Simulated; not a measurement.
Results of a calculation; reference values are marked as such.
Pu I, configuration [Rn] 5f6 7s2. Code: a radial shooting solver on a logarithmic mesh with Libxc functionals. Model: scalar-relativistic Kohn-Sham, LDA (Slater exchange, VWN5 correlation), spin-polarised, spherical densities, finite nucleus; open shells are filled with parallel spins first (spin-orbit coupling, left out, can overturn this in heavy ions); Fermi nuclear charge, rms radius 5.8948 fm.

Unscreened Slater integrals over Kohn-Sham orbitals (cm^-1). They are taken over the spin-up orbitals.

| integral | value |
|---|---|
| F0(5f,5f) | 144200 |
| F2(5f,5f) | 69524 |
| F4(5f,5f) | 44717 |
| F6(5f,5f) | 32591 |
| F0(5f,7s) | 62265 |
| G3(5f,7s) | 4288.1 |
| F0(5f,6p) | 122230 |
| F2(5f,6p) | 55500 |
| G2(5f,6p) | 39813 |
| G4(5f,6p) | 28683 |
| F0(5f,6s) | 140500 |
| G3(5f,6s) | 45923 |
| F0(7s,7s) | 49246 |
| F0(7s,6p) | 61047 |
| G1(7s,6p) | 5724.1 |
| F0(7s,6s) | 62344 |
| G0(7s,6s) | 2191.9 |
| F0(6p,6p) | 111790 |
| F2(6p,6p) | 60810 |
| F0(6p,6s) | 122860 |
| G1(6p,6s) | 75648 |
| F0(6s,6s) | 139620 |

Derived for the open shells (J is the average intra-shell exchange parameter used in DFT+U). 5f: F4/F2 = 0.643, F6/F2 = 0.469, J = (286 F2 + 195 F4 + 250 F6)/6435 = 5711 cm^-1.

Time and hardware: the calculation behind this took 4.3 s (wall time) on one thread (processor not recorded).
